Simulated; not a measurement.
Polarisabilities and homonuclear dispersion coefficients (atomic units). Calculated with a radial shooting solver on a logarithmic mesh with Libxc functionals: scalar-relativistic Kohn-Sham, LB94 model potential, spin-unpolarised, spherical densities, finite nucleus; Fermi nuclear charge, rms radius of each element as measured or else 0.836 A^(1/3) + 0.57 fm. Response by self-consistent Sternheimer equations with the Hartree and adiabatic LDA kernel, the relativistic mass of each level held fixed and spin-orbit coupling left out. For heavy and open-shell atoms this level of theory can miss by tens of per cent. "Uncoupled" leaves out the induced potential. Quadrupole and octupole values are given only where no p, d or f shell is open.

species  configuration  alpha1 (bohr^3)  alpha1, uncoupled  alpha2 (bohr^5)  alpha3 (bohr^7)      C6     C8  recommended alpha1
Mn2+          [Ar] 3d5            3.796              4.783                -                -   11.27      -                   -
P         [Ne] 3s2 3p3            27.70              42.07                -                -   205.6      -            25 +/- 1
No2+         [Rn] 5f14            8.161              19.57            19.06            198.3   58.47  757.8                   -
Cl+       [Ne] 3s2 3p4            8.845              14.03                -                -   42.04      -                   -
Ac+           [Rn] 7s2            83.08              142.9             2788            28710    1111  89680                   -
Sb3+     [Kr] 4d10 5s2            9.200              17.21            24.39            129.9   42.96  686.1                   -
Mg2+              [Ne]           0.4977             0.5650           0.5719            1.158  0.6003  3.538                   -

Recommended values: Schwerdtfeger and Nagle, table of static dipole polarisabilities (2023 update), measured or computed.

Beside tabulated values, note that spin-unpolarised runs miss the spin-polarisation part of the exchange energy of open shells.

Run times: 7 timed runs behind this needed 0.12 to 0.86 s of wall time each (median 0.28 s), on one thread (processor not recorded).
